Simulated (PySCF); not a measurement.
Choosing a molecule for a target property.

Species are written as SMILES; each is one conformer at its optimised geometry, gas phase, non-relativistic unless stated. Electronic properties by PySCF.

The conformers computed, where there is a choice (atom-mapped SMILES and torsion angles):
- `[CH3:1][O:2][C:3](=[O:4])[C:5](=[O:6])[O:7][CH:8]1[CH2:9][CH2:10][CH2:11]1`: C1–O2–C3–O4 -1°, O2–C3–C5–O6 -2°, C3–C5–O7–C8 180°, C5–O7–C8–C9 128°
- `[CH2:1]=[CH:2][CH2:3][P@@:4]([CH3:5])(=[O:6])[CH2:7][SiH3:8]`: C1–C2–C3–P4 98°, C2–C3–P4–C5 52°, C3–P4–C7–Si8 174°
- `[CH3:1][NH:2][C@H:3]([CH3:4])[CH2:5][SiH3:6]`: C1–N2–C3–C4 -153°, N2–C3–C5–Si6 32°

Question: Wanted: HOMO energy below -7 eV (PBE0/pcSseg-1) and dipole moment above 1 D (PBE0/pcSseg-1), at GFN2-xTB geometries. Which candidate meets both?
A. `C=CC[P@@](C)(=O)C[SiH3]`
B. `CN[C@H](C)C[SiH3]`
C. `COC(=O)C(=O)OC1CCC1`
D. `o1c(pc(C#C)c1C)C`

Answer: A. Computed values:
| species | HOMO energy | dipole moment |
| --- | --- | --- |
| COC(=O)C(=O)OC1CCC1 | -7.83 eV | 0.36 D |
| C=CC[P@@](C)(=O)C[SiH3] | -7.19 eV | 3.80 D |
| CN[C@H](C)C[SiH3] | -6.78 eV | 2.48 D |
| o1c(pc(C#C)c1C)C | -6.45 eV | 1.99 D |

Time and hardware: 4 timed runs behind this (PBE0/pcSseg-1 NMR shielding; inputs of 16 to 21 atoms) took 29 to 51 s of wall time each, on one thread of Arm Neoverse V1 or Intel Xeon Platinum 8488C (where recorded). Some hosts were shared, so the times are rough.
